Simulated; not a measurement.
Highest harmonic wavenumber: PBE against PBE0 for 8 species with O–H bonds (cm⁻¹; each level at its own relaxed geometries; where no basis is named, def2-TZVP; DFT functionals carry a dispersion term only where D3 is named).

```
species                  quantity   PBE  PBE0  PBE − PBE0
-------------------  ------------  ----  ----  ----------
Ga(OH)3, singlet     highest mode  3726  3900        -174
AlCl2(OH), singlet   highest mode  3790  3957        -167
GaCl2(OH), singlet   highest mode  3712  3887        -175
[H3O3Si]+, singlet   highest mode  3727  3882        -155
GeO(OH)2, singlet    highest mode  3694  3865        -171
GeCl(OH)3, singlet   highest mode  3720  3891        -170
AlCl(OH)2, singlet   highest mode  3798  3964        -166
GeCl2(OH)2, singlet  highest mode  3718  3888        -170
```

Over these rows PBE lies above PBE0 in 0 and below it in 8. Mean signed difference -168.5 cm⁻¹ (median -170.0), mean absolute 168.5 cm⁻¹. Range: -175 (GaCl2(OH), singlet) to -155 ([H3O3Si]+, singlet); nearest: [H3O3Si]+, singlet.

Modes are matched by rank, not by symmetry. PBE0 is itself an approximate functional, so these are differences between two approximations. How the rows were picked: each rests on the lowest structure that PBE0 found for a species, here main-group singlets alone with hydrogen on one element at most, and only if it has the bonds drawn (isomer and cluster sets apart). 26 such values of this class stand on points that pass the checks (modes over 15 cm⁻¹, clear bonding, no singlet with degenerate open orbitals and, where defined, T1 under 0.022 for singlets or 0.03 for open shells and <S²> within 0.1 of the pure value); species with a large T1 in CCSD(T) are not taken. For 23 of them PBE reaches like points (same bonds, angles within 12°, torsions within 30°, angle sums at three-coordinate atoms within 8°) that pass too; the other 3 are left out, so the spread may be understated. These 8, one a species, are a random draw from those not tabulated elsewhere. Differences are taken before rounding.
